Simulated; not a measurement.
Start from `C=CO[Si](O)(O)O` and change one atom or group to get `O[Si](O)(O)[O][GaH2]`.

PBE0-D4/def2-TZVP geometries, multiplicity 1. Each molecule was computed in one conformer, which needn't be the lowest.

Scalar relativity is left out up to krypton.

| property | `C=CO[Si](O)(O)O` |
| --- | --- |
| LUMO energy (PBE/def2-TZVPP) / eV | -0.42 |
| size of the dipole moment (PBE/def2-TZVPP) / D | 0.98 |
| HOMO–LUMO gap (B3LYP/def2-TZVPP) / eV | 6.80 |
| HOMO–LUMO gap (ωB97M-V/def2-TZVPP) / eV | 11.15 |
| HOMO–LUMO gap (PBE/def2-TZVPP) / eV | 5.28 |
| LUMO energy (B3LYP/def2-TZVPP) / eV | 0.11 |

**Question.** Give the same properties after the change, and the shifts. (Best estimate.)

**Answer.** The calculation gave: 
```
                                      property  `O[Si](O)(O)[O][GaH2]`  shift
             LUMO energy (PBE/def2-TZVPP) / eV                   -1.09  -0.67
size of the dipole moment (PBE/def2-TZVPP) / D                    1.94   0.96
         HOMO–LUMO gap (B3LYP/def2-TZVPP) / eV                    7.23   0.43
       HOMO–LUMO gap (ωB97M-V/def2-TZVPP) / eV                   11.55   0.40
           HOMO–LUMO gap (PBE/def2-TZVPP) / eV                    5.50   0.22
           LUMO energy (B3LYP/def2-TZVPP) / eV                   -0.56  -0.67
```

With PBE0 the HOMO falls by 1.09 eV and the LUMO falls by 0.77 eV, so the gap widens by about 0.32 eV. PBE moves the HOMO by -0.89 eV and ωB97M-V by -1.07 eV. Dipoles are sizes alone; their direction can turn.

B3LYP here is the variant with VWN-RPA as its local correlation; programs differ in this.

Positive LUMOs are unbound, so they and the gaps depend on the basis.

Wall times of runs on species here (11 to 13 atoms): wB97M-V/def2-TZVPP single point (2 runs), 3.5 to 11 s each; PBE0-D4/def2-TZVPP single point (2 runs), 2.9 to 14 s each; B97M-V/def2-TZVPP single point, 18 s; PBE0-D4/def2-TZVP relaxation (2 runs), 31 to 35 s each; PBE0-D4/def2-TZVP vibrational analysis, 2.8 min. They ran on one NVIDIA H100 GPU, with 2 threads of AMD EPYC 7R13. The hosts and some GPUs were shared with other jobs. The program was a development build.
